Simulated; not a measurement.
Results of a calculation; reference values are marked as such.
La3+, 54 electrons, occupied as [Xe]. Level of theory: non-relativistic Kohn-Sham, exchange-only PBE, spin-polarised, spherical densities, point nucleus; relativity is left out, which matters for an element this heavy (a radial shooting solver on a logarithmic mesh with Libxc functionals).

Unscreened Slater integrals over Kohn-Sham orbitals (cm^-1). They are taken over the spin-up orbitals.

\begin{tabular}{lr}
integral & value \\ \hline
F0(5p,5p) & 110660 \\
F2(5p,5p) & 60034 \\
F0(5p,5s) & 116140 \\
G1(5p,5s) & 79727 \\
F0(5p,4d) & 137890 \\
F2(5p,4d) & 39542 \\
G1(5p,4d) & 11067 \\
G3(5p,4d) & 10865 \\
F0(5p,4p) & 139200 \\
F2(5p,4p) & 36688 \\
G0(5p,4p) & 7195.4 \\
G2(5p,4p) & 9357.5 \\
F0(5s,5s) & 122770 \\
F0(5s,4d) & 150540 \\
G2(5s,4d) & 14999 \\
F0(5s,4p) & 152180 \\
G1(5s,4p) & 11219 \\
F0(4d,4d) & 258900 \\
F2(4d,4d) & 132100 \\
F4(4d,4d) & 88394 \\
F0(4d,4p) & 268410 \\
F2(4d,4p) & 138280 \\
G1(4d,4p) & 175610 \\
G3(4d,4p) & 110040 \\
F0(4p,4p) & 279260 \\
F2(4p,4p) & 146990 \\
\end{tabular}

The calculation behind this took 0.31 s of wall time on one thread (processor not recorded).
